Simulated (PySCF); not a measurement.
PySCF input (M06-2X/def2-TZVPD):

```python
from pyscf import gto, scf, dft

mol = gto.M(
    atom='''
    C    -2.22440187   -0.23985458   -0.08191542
    C    -0.86095405   -0.20643131    0.09304110
    C    -0.07375060   -0.93278432    1.01289924
    C     1.29330875   -0.65604130    0.92121193
    C     1.59763833    0.27157093   -0.05021260
    S     0.19122796    0.82495043   -0.87624306
    H    -2.83177663   -0.88724844    0.53473944
    H    -2.72154007    0.36618724   -0.82462286
    H    -0.51201951   -1.63081642    1.71141496
    H     2.04494407   -1.11806706    1.54527437
    H     2.56970138    0.65198135   -0.31706246
    ''',
    basis='def2-tzvpd',
    charge=0,
    spin=1,
    verbose=4,
)

mf = dft.UKS(mol, xc='m062x').density_fit(auxbasis='def2-universal-jkfit')
mf.grids.level = 4
mf.conv_tol = 1e-9
mf.max_cycle = 100
mf.max_memory = 1500
mf.kernel()
if not mf.converged:
    mf = mf.newton()
    mf.kernel(mf.make_rdm1())
for _ in range(2):
    mo, _, stable, _ = mf.stability(return_status=True)
    if stable:
        break
    mf.kernel(mf.make_rdm1(mo, mf.mo_occ))
mf.analyze()
```

Output from the end of the SCF, as far as the first 104 orbital energies:

```
Extra cycle  E= -591.655686228465  delta_E= 7.32e-11  |g|= 2.92e-05  |ddm|= 8.45e-05
converged SCF energy = -591.655686228465  <S^2> = 0.78087179  2S+1 = 2.0306371
uhf_internal: lowest eigs of H = [0.1664683  0.22866922 0.31162125]
<class 'pyscf.df.df_jk.DFUKS'> wavefunction is stable in the internal stability analysis
**** SCF Summaries ****
Total Energy =                        -591.655686228464901
Nuclear Repulsion Energy =             263.272612905709309
One-electron Energy =                -1331.788022494533607
Two-electron Energy =                  476.859723360359396
Two-electron Coulomb Energy =          531.456162033660235
DFT Exchange-Correlation Energy =      -54.596438673300838
HOMO-LUMO gap [eV] =                     4.375939403733110
**** MO energy ****
                             alpha | beta                alpha | beta
MO #1   energy= -89.9276781569162  | -89.9269250240006  occ= 1 | 1
MO #2   energy= -10.5795283630676  | -10.581052682539   occ= 1 | 1
MO #3   energy= -10.5731377364674  | -10.5709470443038  occ= 1 | 1
MO #4   energy= -10.5492393331485  | -10.5500114592478  occ= 1 | 1
MO #5   energy= -10.5491687053924  | -10.5460297189994  occ= 1 | 1
MO #6   energy= -10.5482113273098  | -10.5451574658171  occ= 1 | 1
MO #7   energy= -8.28546913903123  | -8.28522680626415  occ= 1 | 1
MO #8   energy= -6.20461994050693  | -6.20444949919775  occ= 1 | 1
MO #9   energy= -6.20275367278434  | -6.20260858048419  occ= 1 | 1
MO #10  energy= -6.20214194053608  | -6.19994889876856  occ= 1 | 1
MO #11  energy= -0.985548790266037 | -0.980906104345294 occ= 1 | 1
MO #12  energy= -0.868778721618312 | -0.858549992190515 occ= 1 | 1
MO #13  energy= -0.830114603228029 | -0.825054800019934 occ= 1 | 1
MO #14  energy= -0.755612925285121 | -0.740426332256625 occ= 1 | 1
MO #15  energy= -0.643726794618516 | -0.639137738409232 occ= 1 | 1
MO #16  energy= -0.61632685487837  | -0.610636396139501 occ= 1 | 1
MO #17  energy= -0.580558828698887 | -0.575131291935381 occ= 1 | 1
MO #18  energy= -0.515679324046939 | -0.508411755652521 occ= 1 | 1
MO #19  energy= -0.477094673845905 | -0.471681793743464 occ= 1 | 1
MO #20  energy= -0.46586647963743  | -0.460371870392972 occ= 1 | 1
MO #21  energy= -0.46530741379895  | -0.451341437404066 occ= 1 | 1
MO #22  energy= -0.427803559044207 | -0.423788462066142 occ= 1 | 1
MO #23  energy= -0.39842714123769  | -0.396496129379695 occ= 1 | 1
MO #24  energy= -0.356273007674258 | -0.319904770400857 occ= 1 | 1
MO #25  energy= -0.318076948038094 | -0.303956718226989 occ= 1 | 1
MO #26  energy= -0.221536915336131 | -0.060724107031664 occ= 1 | 0
MO #27  energy= 0.0155270259544027 | 0.0143478173558037 occ= 0 | 0
MO #28  energy= 0.0198960505915926 | 0.018376431147239  occ= 0 | 0
MO #29  energy= 0.0229713703804558 | 0.0290245091065127 occ= 0 | 0
MO #30  energy= 0.0295834355388018 | 0.0308717779153608 occ= 0 | 0
MO #31  energy= 0.0418243432007207 | 0.0411446454066433 occ= 0 | 0
MO #32  energy= 0.0500705961489364 | 0.0522943368377121 occ= 0 | 0
MO #33  energy= 0.0549997985846165 | 0.0561947297166135 occ= 0 | 0
MO #34  energy= 0.0684081664842717 | 0.0667001539599252 occ= 0 | 0
MO #35  energy= 0.0780230344384687 | 0.0787484881429987 occ= 0 | 0
MO #36  energy= 0.0852390359286797 | 0.092534993307552  occ= 0 | 0
MO #37  energy= 0.0939266407632552 | 0.093915011338654  occ= 0 | 0
MO #38  energy= 0.107553197321171  | 0.106498731963339  occ= 0 | 0
MO #39  energy= 0.132689616548642  | 0.129159993658292  occ= 0 | 0
MO #40  energy= 0.135829233183089  | 0.133467635320211  occ= 0 | 0
MO #41  energy= 0.153623855946789  | 0.150320116079007  occ= 0 | 0
MO #42  energy= 0.154383260187094  | 0.153306990182168  occ= 0 | 0
MO #43  energy= 0.158235399163205  | 0.157333681119434  occ= 0 | 0
MO #44  energy= 0.164805947953242  | 0.16230094834768   occ= 0 | 0
MO #45  energy= 0.178387011469402  | 0.176970358110412  occ= 0 | 0
MO #46  energy= 0.194055483343158  | 0.185225232776585  occ= 0 | 0
MO #47  energy= 0.196109749633557  | 0.193984678958506  occ= 0 | 0
MO #48  energy= 0.202109755547379  | 0.201504318554782  occ= 0 | 0
MO #49  energy= 0.208233286586065  | 0.20204618462762   occ= 0 | 0
MO #50  energy= 0.219155760382656  | 0.216710244167609  occ= 0 | 0
MO #51  energy= 0.220903267098117  | 0.221576311539513  occ= 0 | 0
MO #52  energy= 0.222525851684103  | 0.222216608938765  occ= 0 | 0
MO #53  energy= 0.224254397389767  | 0.225553179417786  occ= 0 | 0
MO #54  energy= 0.242768787734281  | 0.241359703409957  occ= 0 | 0
MO #55  energy= 0.254139910979015  | 0.246845638619358  occ= 0 | 0
MO #56  energy= 0.257525326667322  | 0.254772733394253  occ= 0 | 0
MO #57  energy= 0.267478528015217  | 0.265584365527281  occ= 0 | 0
MO #58  energy= 0.276575083813604  | 0.270245266053777  occ= 0 | 0
MO #59  energy= 0.277218334592802  | 0.276237254065868  occ= 0 | 0
MO #60  energy= 0.277842869840271  | 0.277160097092252  occ= 0 | 0
MO #61  energy= 0.288867904729884  | 0.285710920217834  occ= 0 | 0
MO #62  energy= 0.303925156044953  | 0.301587053556785  occ= 0 | 0
MO #63  energy= 0.31237996137377   | 0.312200264228632  occ= 0 | 0
MO #64  energy= 0.323549419527669  | 0.319549599728855  occ= 0 | 0
MO #65  energy= 0.324521063473882  | 0.322345683089563  occ= 0 | 0
MO #66  energy= 0.333723002512509  | 0.32762616386109   occ= 0 | 0
MO #67  energy= 0.338515382839558  | 0.332442205441754  occ= 0 | 0
MO #68  energy= 0.346177182808735  | 0.341060986740625  occ= 0 | 0
MO #69  energy= 0.348580196882926  | 0.342027548025656  occ= 0 | 0
MO #70  energy= 0.360376080289429  | 0.356645131668873  occ= 0 | 0
MO #71  energy= 0.364448739522712  | 0.361804341310268  occ= 0 | 0
MO #72  energy= 0.367144869434145  | 0.364086071685078  occ= 0 | 0
MO #73  energy= 0.370663290786458  | 0.367971989794722  occ= 0 | 0
MO #74  energy= 0.379153154085505  | 0.375000968490463  occ= 0 | 0
MO #75  energy= 0.387228316268188  | 0.377396574931253  occ= 0 | 0
MO #76  energy= 0.393627700886845  | 0.38714786085671   occ= 0 | 0
MO #77  energy= 0.393891052181062  | 0.391437132574217  occ= 0 | 0
MO #78  energy= 0.408736638274048  | 0.407242506409706  occ= 0 | 0
MO #79  energy= 0.420991750174536  | 0.419025452296306  occ= 0 | 0
MO #80  energy= 0.428672143817732  | 0.423161214127591  occ= 0 | 0
MO #81  energy= 0.430593209865539  | 0.426721452806182  occ= 0 | 0
MO #82  energy= 0.438536869278814  | 0.436195256031237  occ= 0 | 0
MO #83  energy= 0.450760611122569  | 0.44845442577432   occ= 0 | 0
MO #84  energy= 0.455281075759854  | 0.451325801531226  occ= 0 | 0
MO #85  energy= 0.466136834280923  | 0.459201963078181  occ= 0 | 0
MO #86  energy= 0.467247106479131  | 0.465296889294338  occ= 0 | 0
MO #87  energy= 0.497367200555911  | 0.487731946883078  occ= 0 | 0
MO #88  energy= 0.49944998591939   | 0.490833240717449  occ= 0 | 0
MO #89  energy= 0.501002475975688  | 0.498190324734478  occ= 0 | 0
MO #90  energy= 0.51348918709673   | 0.512676024398678  occ= 0 | 0
MO #91  energy= 0.521513872518434  | 0.518158878679259  occ= 0 | 0
MO #92  energy= 0.524356925055666  | 0.520756303740653  occ= 0 | 0
MO #93  energy= 0.536955111603962  | 0.534288525972246  occ= 0 | 0
MO #94  energy= 0.543452154659242  | 0.538131290627255  occ= 0 | 0
MO #95  energy= 0.552863318586449  | 0.549836465635333  occ= 0 | 0
MO #96  energy= 0.572629837681662  | 0.569799781017787  occ= 0 | 0
MO #97  energy= 0.573887979739154  | 0.571107076799437  occ= 0 | 0
MO #98  energy= 0.589649452148953  | 0.583456739461683  occ= 0 | 0
MO #99  energy= 0.601656551018708  | 0.598356481449219  occ= 0 | 0
MO #100 energy= 0.617289311615757  | 0.614539763837338  occ= 0 | 0
MO #101 energy= 0.631083821098802  | 0.626209177205425  occ= 0 | 0
MO #102 energy= 0.662019973070203  | 0.661446358866411  occ= 0 | 0
MO #103 energy= 0.668935357543511  | 0.661996268429081  occ= 0 | 0
MO #104 energy= 0.672059465010775  | 0.668157645811864  occ= 0 | 0
```
